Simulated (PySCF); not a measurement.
Species: TiMe2(OMe)2, C4H12O2Ti (singlet state).
Geometry (PBE0-D3(BJ)/def2-SVP, Å), atoms numbered from 1 in this order:
```
atom  x, y, z in Å
Ti1    0.277    0.153    0.195
C2     0.277    0.634    2.209
H3    -0.709    0.444    2.666
H4     0.524    1.703    2.328
H5     1.034    0.023    2.729
C6     2.173    0.600   -0.507
H7     2.268    0.362   -1.580
H8     2.914    0.007    0.055
H9     2.378    1.674   -0.362
O10   -0.879    1.199   -0.619
C11   -1.927    1.733   -1.343
H12   -1.880    1.421   -2.402
H13   -1.897    2.836   -1.312
H14   -2.901    1.408   -0.935
O15    0.045   -1.583    0.056
C16   -0.356   -2.877   -0.217
H17    0.445   -3.433   -0.733
H18   -1.253   -2.892   -0.861
H19   -0.596   -3.416    0.717
```

The computed photoelectron lines, unassigned: C 1s: 288.72 (area 2), 292.29 (area 2) eV; O 1s: 537.29 eV; Ti 2p3/2: 461.58 eV.

Method: delta-SCF UKS SCAN, pcX-2 on the ionised atom (unc-x2c-TZVPall on a metal), pcseg-1 elsewhere, spin-free X2C in PySCF. Isolated species at its PBE0-D3(BJ)/def2-SVP geometry, gas phase. Metal 2p energies of this one-determinant scheme are less reliable than its 1s energies.

(1) Assign the C 1s lines to atoms.

Results:

(1) 288.72 eV: C2/C6 (carbon bonded to Ti and 3 H); 292.29 eV: C11/C16 (carbon bonded to O and 3 H). The listed C 1s values span 3.57 eV, from C2/C6 (bonded to 3 H and Ti) to C11/C16 (bonded to O and 3 H).

Bonded neighbours of each site: Ti1: 2 O and 2 C; C2/C6: 3 H and Ti; O10/O15: C and Ti; C11/C16: O and 3 H.

Problem. Express the binding energy of O 1s of O10/O15 in atomic units and per mole.

Solution. 537.29 eV = 19.7450 Eh = 51841 kJ/mol.

Topologically equivalent atoms share the value of their first member; where this conformer doesn't relate them by symmetry, their own values could differ. The unrestricted hole states depart most from a pure doublet (⟨S²⟩ = 0.75; over 0.85 named) for Ti 2p3/2 of Ti1 (0.87), which makes this value less certain. Spin–orbit coupling isn't in the SCF: each 2p doublet comes from a relaxed spin-free hole plus a matrix of the shell (mean-field spin–orbit coupling and the ground-state 2p splitting), with 2p3/2 averaged over its two sublevels. 2p1/2 minus 2p3/2 (ligand field included): Ti 5.72 eV. Satellites of the metal's 2p lines aren't described.

Time: 4.3 min of wall time; peak memory 0.98 GiB. Hardware: one thread, Intel Xeon at 2.50 GHz (x86_64), no GPU (shared host).
